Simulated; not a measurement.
Db6+, 99 electrons, occupied as [Rn] 5f13 (the NIST ground configuration).

All-electron calculation, scalar-relativistic Kohn-Sham, LDA (Slater exchange, VWN5 correlation), spin-polarised, spherical densities, finite nucleus; open shells are filled with parallel spins first (spin-orbit coupling, left out, can overturn this in heavy ions); Fermi nuclear charge, rms radius 5.96 fm (estimated from 0.836 A^(1/3) + 0.57 fm). Program: a radial shooting solver on a logarithmic mesh with Libxc functionals.

Energy parts (eV):
total: -1072721.05
kinetic: 1349645.08
electron-nucleus: -2789322.15
Hartree: 382799.99
exchange-correlation: -15843.98

Orbitals (lengths in bohr, moments of r in powers of bohr; r(max) is where P^2 peaks):
\begin{tabular}{lrrrr}
orbital & occ. & eigenvalue (eV) & <r> & r(max) \\ \hline
1s down & 1 & -161589.5 & 0.01106 & 0.006220 \\
1s up & 1 & -161589.5 & 0.01106 & 0.006220 \\
2s up & 1 & -31953.98 & 0.04638 & 0.03883 \\
2s down & 1 & -31953.97 & 0.04638 & 0.03883 \\
2p up & 3 & -25074.70 & 0.04521 & 0.03477 \\
2p down & 3 & -25074.69 & 0.04521 & 0.03477 \\
3s up & 1 & -8455.373 & 0.1203 & 0.1112 \\
3s down & 1 & -8455.179 & 0.1203 & 0.1112 \\
3p up & 3 & -6599.805 & 0.1279 & 0.1176 \\
3p down & 3 & -6599.597 & 0.1279 & 0.1176 \\
3d up & 5 & -5310.701 & 0.1173 & 0.09688 \\
3d down & 5 & -5310.529 & 0.1173 & 0.09688 \\
4s up & 1 & -2373.166 & 0.2574 & 0.2464 \\
4s down & 1 & -2373.023 & 0.2574 & 0.2464 \\
4p up & 3 & -1770.615 & 0.2837 & 0.2704 \\
4p down & 3 & -1770.482 & 0.2837 & 0.2704 \\
4d up & 5 & -1279.660 & 0.2929 & 0.2729 \\
4d down & 5 & -1279.513 & 0.2928 & 0.2729 \\
4f up & 7 & -799.2487 & 0.2806 & 0.2314 \\
4f down & 7 & -799.0467 & 0.2806 & 0.2314 \\
5s up & 1 & -627.4180 & 0.5149 & 0.4958 \\
5s down & 1 & -626.8704 & 0.5148 & 0.4958 \\
5p up & 3 & -430.1447 & 0.5886 & 0.5601 \\
5p down & 3 & -429.4895 & 0.5884 & 0.5599 \\
5d up & 5 & -257.0305 & 0.6723 & 0.6202 \\
5d down & 5 & -256.3266 & 0.6723 & 0.6201 \\
6s up & 1 & -156.8114 & 1.088 & 1.013 \\
6s down & 1 & -156.2880 & 1.089 & 1.014 \\
6p up & 3 & -106.8028 & 1.332 & 1.220 \\
6p down & 3 & -106.4425 & 1.334 & 1.221 \\
5f up & 7 & -97.9738 & 0.8659 & 0.7171 \\
5f down & 6 & -97.3120 & 0.8672 & 0.7170 \\
6d up & 0 & -64.5575 & 1.747 & 1.566 \\
6d down & 0 & -64.3707 & 1.751 & 1.569 \\
7s up & 0 & -59.7090 & 2.252 & 2.149 \\
7s down & 0 & -59.6099 & 2.255 & 2.152 \\
\end{tabular}

The highest occupied level is 5f down at -97.312 eV. For comparison, the ionisation energy in NIST's Atomic Spectra Database is 99 eV (theoretical). In exact Kohn-Sham theory the highest level is minus the ionisation energy, but local and semilocal functionals leave it too shallow, through self-interaction and a potential that decays too fast; potentials with the right tail come closer. Summed over all electrons, <r^2> = 37.33 bohr^2, which gives a Langevin (diamagnetic) susceptibility term of -29.6 x 10^-6 cm^3/mol.

Cost: the run behind this took 0.31 s on one thread (processor not recorded).
